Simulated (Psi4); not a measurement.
C₃H₁₂AsIn, charge +1, doublet, geometry from GFN2-xTB (such geometries of metal compounds can be far from the true shape) (a state made from the parent by changing its charge; the spin is typed, not shown lowest) (all electrons, no relativity); BLYP/STO-3G run with Psi4.

Input for Psi4:
```
memory 2 GB

molecule {
1 2
In   -0.01769784    0.36759363    0.89775129
C     2.18799080    1.16977293    0.70122461
H     2.76210586    0.42379118    1.23999753
H     2.22758861    2.15105131    1.16173724
H     2.39608785    1.18612194   -0.36408780
C    -0.98582131   -1.25084585    2.09430197
H    -1.95685272   -1.46855813    1.64932627
H    -1.10815503   -0.91613224    3.12349966
H    -0.34276915   -2.13023535    2.05762486
C    -0.68393802    2.39536661   -0.09689251
H    -0.51177652    3.17973777    0.63233389
H    -1.73740560    2.22377920   -0.29208272
H    -0.09121499    2.51145826   -0.99882864
As   -0.10355377   -1.05252541   -1.83875029
H     0.55474527   -2.35296501   -2.13200987
H     0.36386285   -0.46921095   -3.12825232
H    -1.38113689   -1.50334922   -2.45211569
}

set {
  basis sto-3g
  reference uks
  scf_type pk
  puream true
  d_convergence 1e-8
  dft_radial_points 99
  dft_spherical_points 590
}

energy('blyp')
print_variables()
```

Task: Write the output that Psi4 gives for this input, abridged.

Result: 
```
   => Loading Basis Set <=

    Name: STO-3G
    Role: ORBITAL
    Keyword: BASIS

         ---------------------------------------------------------
                                   SCF
               by Justin Turney, Rob Parrish, Andy Simmonett
                          and Daniel G. A. Smith
                              UKS Reference
         ---------------------------------------------------------

  ==> Geometry <==

    Molecular point group: c1
    Full point group: C1

    Geometry (in Angstrom), charge = 1, multiplicity = 2:

       Center              X                  Y                   Z               Mass
    ------------   -----------------  -----------------  -----------------  -----------------
         IN          -0.007656993888     0.392769164121     0.904990536276   114.903878776000
         C            2.198031646112     1.194948464121     0.708463856276    12.000000000000
         H            2.772146706112     0.448966714121     1.247236776276     1.007825032230
         H            2.237629456112     2.176226844121     1.168976486276     1.007825032230
         H            2.406128696112     1.211297474121    -0.356848553724     1.007825032230
         C           -0.975780463888    -1.225670315879     2.101541216276    12.000000000000
         H           -1.946811873888    -1.443382595879     1.656565516276     1.007825032230
         H           -1.098114183888    -0.890956705879     3.130738906276     1.007825032230
         H           -0.332728303888    -2.105059815879     2.064864106276     1.007825032230
         C           -0.673897173888     2.420542144121    -0.089653263724    12.000000000000
         H           -0.501735673888     3.204913304121     0.639573136276     1.007825032230
         H           -1.727364753888     2.248954734121    -0.284843473724     1.007825032230
         H           -0.081174143888     2.536633794121    -0.991589393724     1.007825032230
         AS          -0.093512923888    -1.027349875879    -1.831511043724    74.921594570000
         H            0.564786116112    -2.327789475879    -2.124770623724     1.007825032230
         H            0.373903696112    -0.444035415879    -3.121013073724     1.007825032230
         H           -1.371096043888    -1.478173685879    -2.444876443724     1.007825032230

  Running in c1 symmetry.

  Rotational constants: A =      0.06475  B =      0.02701  C =      0.02375 [cm^-1]
  Rotational constants: A =   1941.08286  B =    809.59922  C =    711.92856 [MHz]
  Nuclear repulsion =  801.837642258070900

  Charge       = 1
  Multiplicity = 2
  Electrons    = 111
  Nalpha       = 56
  Nbeta        = 55

  ==> Algorithm <==

  SCF Algorithm Type is PK.
  DIIS enabled.
  MOM disabled.
  Fractional occupation disabled.
  Guess Type is SAD.
  Energy threshold   = 1.00e-06
  Density threshold  = 1.00e-08
  Integral threshold = 1.00e-12

  ==> Primary Basis <==

  Basis Set: STO-3G
    Blend: STO-3G
    Number of shells: 40
    Number of basis functions: 72
    Number of Cartesian functions: 75
    Spherical Harmonics?: true
    Max angular momentum: 2

  ==> DFT Potential <==

   => LibXC <=

    Version 7.1.2
    S. Lehtola, C. Steigemann, M. J. T. Oliveira, and M. A. L. Marques,  SoftwareX 7, 1–5 (2018) (10.1016/j.softx.2017.11.002)

   => Composite Functional: BLYP <=

    BLYP GGA Exchange-Correlation Functional

    P.J. Stephens et. al., J. Phys. Chem., 98, 11623-11627, 1994
    B. Miehlich et. al., Chem. Phys. Lett., 157(3), 200-206 1989

    Deriv               =              1
    GGA                 =           TRUE
    Meta                =          FALSE

    Exchange Hybrid     =          FALSE
    MP2 Hybrid          =          FALSE

   => Exchange Functionals <=

    1.0000     XC_GGA_X_B88

   => Correlation Functionals <=

    1.0000     XC_GGA_C_LYP

   => LibXC Density Thresholds  <==

    XC_GGA_C_LYP:  1.00E-14
    XC_GGA_X_B88:  1.00E-15

   => Molecular Quadrature <=

[...]
    Total      72      72
   -------------------------

  ==> Iterations <==

                        Total Energy        Delta E     RMS |[F,P]|

   @UKS iter SAD: -8009.47724628819651   -8.00948e+03   0.00000e+00
   @UKS iter   1: -8014.46736626364691   -4.99012e+00   1.08926e-02 DIIS/ADIIS
   @UKS iter   2: -8012.46791602385747    1.99945e+00   2.38348e-02 DIIS/ADIIS
   @UKS iter   3: -8014.96908670924950   -2.50117e+00   3.28545e-03 DIIS/ADIIS
   @UKS iter   4: -8015.00323133271741   -3.41446e-02   1.90355e-03 DIIS/ADIIS
   @UKS iter   5: -8015.01995024096232   -1.67189e-02   8.38057e-04 DIIS/ADIIS
   @UKS iter   6: -8015.02207562603962   -2.12539e-03   4.67130e-04 DIIS/ADIIS
   @UKS iter   7: -8015.02304276920586   -9.67143e-04   1.61647e-04 DIIS/ADIIS
   @UKS iter   8: -8015.02316278431590   -1.20015e-04   2.69249e-05 DIIS
   @UKS iter   9: -8015.02316558371695   -2.79940e-06   9.39866e-06 DIIS
   @UKS iter  10: -8015.02316601745770   -4.33741e-07   1.90838e-06 DIIS
   @UKS iter  11: -8015.02316604278167   -2.53240e-08   3.07275e-07 DIIS
   @UKS iter  12: -8015.02316604339285   -6.11180e-10   8.93643e-08 DIIS
   @UKS iter  13: -8015.02316604344014   -4.72937e-11   1.68724e-08 DIIS
   @UKS iter  14: -8015.02316604344196   -1.81899e-12   5.81584e-09 DIIS
  Energy and wave function converged.

  ==> Post-Iterations <==

   Electrons on quadrature grid:
      Nalpha   =   55.9999995539 ; deviation = -4.461e-07
      Nbeta    =   54.9999994922 ; deviation = -5.078e-07
      Ntotal   =  110.9999990462 ; deviation = -9.538e-07

   @Spin Contamination Metric:   4.083413299E-03
   @S^2 Expected:                7.500000000E-01
   @S^2 Observed:                7.540834133E-01
   @S   Expected:                5.000000000E-01
   @S   Observed:                5.000000000E-01

    Orbital Energies [Eh]
    ---------------------

    Alpha Occupied:

[...]
    Alpha Virtual:

[...]
      72A      0.297003

    Beta Occupied:

[...]
      55A     -0.325082

    Beta Virtual:

[...]
    Final Occupation by Irrep:
              A
    DOCC [    55 ]
    SOCC [     1 ]
    NA   [    56 ]
    NB   [    55 ]

  @UKS Final Energy: -8015.02316604344196

   => Energetics <=

    Nuclear Repulsion Energy =            801.8376422580709004
    One-Electron Energy =              -12701.2564251914336637
    Two-Electron Energy =                4144.7126866039407105
    DFT Exchange-Correlation Energy =    -260.3170697140203629
    Empirical Dispersion Energy =           0.0000000000000000
    VV10 Nonlocal Energy =                  0.0000000000000000
    Total Energy =                      -8015.0231660434419609

  UHF NO Occupations:
  HONO-2 :   54  A 1.9998526
  HONO-1 :   55  A 1.9983688
  HONO-0 :   56  A 1.0000000
  LUNO+0 :   57  A 0.0016312
  LUNO+1 :   58  A 0.0001474
  LUNO+2 :   59  A 0.0000591
  LUNO+3 :   60  A 0.0000533

Computation Completed

Properties will be evaluated at   0.000000,   0.000000,   0.000000 [a0]

Properties computed using the SCF density matrix

 Multipole Moments:

 ------------------------------------------------------------------------------------
     Multipole            Electronic (a.u.)      Nuclear  (a.u.)        Total (a.u.)
 ------------------------------------------------------------------------------------

 L = 1.  Multiply by 2.5417464519 to convert [e a0] to [Debye]
 Dipole X            :         -1.9664750            2.1251379            0.1586629
 Dipole Y            :         -5.1366487            5.3283853            0.1917366
 Dipole Z            :         -1.8687296            1.5321825           -0.3365471
 Magnitude           :                                                    0.4185700

 ------------------------------------------------------------------------------------

  Variable Map:
  ----------------------------------------------------------------------------
[...]
  Array Variable Map:
  ----------------------------------------------------------------------------
[...]
[...]
```
